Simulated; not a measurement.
Reactions of C2H7InS, SMILES `C[CH2][InH][SH]`.

Calculated with an electronic-structure code (gas phase, PBE0-D4/def2-TZVP geometries, no zero-point term in ΔE). CCSD(T)/CBS is the MP2 limit (def2-TZVPP, def2-QZVPP) plus CCSD(T) − MP2 in def2-TZVPP, frozen cores. This one scheme is used for every species. Functionals use def2-TZVPP. Triplets are unrestricted, without spin–orbit coupling. Elements past krypton have def2 core potentials. For Ga, In outer-core shells are correlated without core-valence functions, which leaves a few kJ/mol of doubt a bond. Scalar relativity is left out up to krypton. Each species was taken in one conformer, which may not be the lowest.

```csv
reaction,CCSD(T)/CBS(def2) (kJ/mol)
`C[CH2][InH][SH]` + `NCF` → `CNCF` + `[CH3][InH][SH]`,20
`C[CH2][InH][SH]` + `C[N](C)[Ga]([NH2])[OH]` → `C[CH2][In]([SH])[N](C)C` + `[NH2][GaH][OH]`,15
`C[CH2][InH][SH]` + `CN(C)BS` → `C[N](C)[InH][SH]` + `CCBS`,?
`C[CH2][InH][SH]` → `[CH2]` (triplet) + `[CH3][InH][SH]`,425
`C[CH2][InH][SH]` + `[NH2][AlH][OH]` → `C[CH2][Al]([NH2])[OH]` + `[SH][InH2]`,-5
```

Fill in the missing values. (Best estimate.)

The program gave: `C[CH2][InH][SH]` + `CN(C)BS` → `C[N](C)[InH][SH]` + `CCBS`: +85.8 kJ/mol.

Largest T1 diagnostic: 0.015, for `C[N](C)[InH][SH]`.

Wall-clock times of runs on species here: PBE0-D4/def2-TZVP vibrational analysis (11 runs), 1.9 s to 4.3 min each. They ran on 2 to 4 threads of various AMD EPYC, Arm Neoverse and Intel Xeon processors (where recorded). Some shared hosts; development build.
